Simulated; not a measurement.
Results of a calculation; reference values are marked as such.
Valence configurations of Rn IV. Code: a radial shooting solver on a logarithmic mesh with Libxc functionals. Model: Dirac Kohn-Sham, PBE, spin-unpolarised, spherical densities, point nucleus; open shells are shared between the two j in proportion to 2j + 1. Energies are relative to [Hg] 6p3; eigenvalues in eV.

valence                     E (eV)  e(4f5/2)  e(4f7/2)  e(5d3/2)  e(5d5/2)  e(6p1/2)
[Hg] 6p3                     0.000   -251.22   -244.17   -79.796   -75.331   -38.103
[Xe] 4f14 5d10 6s1.5 6p3.5   7.986   -252.09   -245.05   -80.578   -76.102   -38.533
[Xe] 4f14 5d10 6s1 6p4      16.022   -252.95   -245.91   -81.351   -76.864   -38.956
[Xe] 4f14 5d9.5 6s2 6p3.5   21.553   -254.91   -247.86   -82.473   -77.931   -39.121
[Xe] 4f14 5d10 6p5          32.243   -254.66   -247.62   -82.871   -78.362   -39.781
[Xe] 4f14 5d9 6s2 6p4       43.976   -258.61   -251.56   -85.132   -80.513   -40.121
[Xe] 4f13 5d10 6s2 6p4      222.76   -274.37   -267.14   -87.747   -82.916   -40.466
[Xe] 4f12 5d10 6s2 6p5      466.80   -298.07   -290.66   -95.850   -90.651   -42.791
[Xe] 4f12 5d10 6s1 6p6      484.72   -299.73   -292.32   -97.330   -92.110   -43.582
[Xe] 4f12 5d9.5 6s2 6p5.5   494.15   -301.91   -294.49   -98.571   -93.294   -43.765

NIST lists [Hg] 6p3 as the ground configuration; this level of theory agrees among the configurations tried. The energies are those of spherical spin-averaged densities, not of single terms.

Timing: 10 timed runs behind this took 0.21 to 0.22 s of wall time each (median 0.21 s), on one thread (processor not recorded).
